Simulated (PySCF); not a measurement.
Assigning NMR signals

Structure with atom numbers: `[CH2:1]=[C:2]([CH3:3])[CH2:4][B:5]([CH3:6])[CH3:7]`. Hydrogens are named by the atom that carries them. Ha(C1) is cis to C3; Hb(C1) is trans to C3.

Relativity neglected, fast rotation and ring inversion assumed for equivalent nuclei, one conformer, in vacuum. Geometry: PBE0-D3(BJ)/def2-SVP; B3LYP/pcSseg-1 with gauge-including orbitals; J: B3LYP/pcJ-1 (spin–dipole term only in couplings to heteroatoms); PySCF 2.14.

δ = σ(ref) − σ, references computed at the same level: TMS for ¹³C, ¹H.

(1) Assign these signals to the numbered atoms. ¹³C{¹H} NMR (computed): δ 156.5 (C), 115.3 (CH2), 47.1 (CH2), 27.6 (CH3), 13.9 (CH3).

(2) Assign these signals to the numbered atoms. ¹H NMR (500 MHz, computed): δ 4.97 (dq, J = 2.7, 2.0 Hz, 1H), 4.61 (d of sext, J = 2.7, 1.3 Hz, 1H), 2.08 (oct, J = 1.4 Hz, 2H), 1.66 (t, J = 1.7 Hz, 3H), 0.87 (t, J = 1.4 Hz, 6H).

Answers

(1) 
156.5 → C2, fully substituted alkene carbon: an sp2 carbon of a C=C bond
115.3 → C1, terminal =CH2 carbon: the olefinic region
47.1 → C4, allylic sp3 CH2 bonded to B
27.6 → C3, allylic methyl carbon: saturated and bonded to C and H only
13.9 → C6/C7, methyl carbon bonded to B

(2) 
```tsv
δ (ppm)	atoms	environment	reason
4.97	Ha(C1)	hydrogen on a terminal =CH2 carbon	attached to an sp2 carbon and in the plane of the double bond
4.61	Hb(C1)	hydrogen on a terminal =CH2 carbon	–
2.08	H(C4)	hydrogen on an allylic sp3 CH2 bonded to B	allylic position
1.66	H(C3)	hydrogen on an allylic methyl carbon	allylic position
0.87	H(C6)/H(C7)	hydrogen on a methyl carbon bonded to B	–
```

A carbon bonded to boron is broadened by the quadrupolar boron nucleus and is often missing from a measured spectrum. Multiplet labels drop couplings under 1 Hz and merge nearly equal ones. Shifts are as computed. Against solution values, carbons near 30 ppm lie about +2 ppm off and those near 130 ppm about +6 ppm. Of 1211 compounds with measured shifts, 218 miss one by over three times the rms of a fit or turn the order of signals round; such compounds aren't used in these exercises.

Wall time of the runs with 20 atoms in the input: B3LYP/pcSseg-1 NMR shielding, 38 s; B3LYP/pcJ-1 indirect spin-spin coupling, 2.2 min. They ran on one thread (processor not recorded). This isn't a like-for-like benchmark.
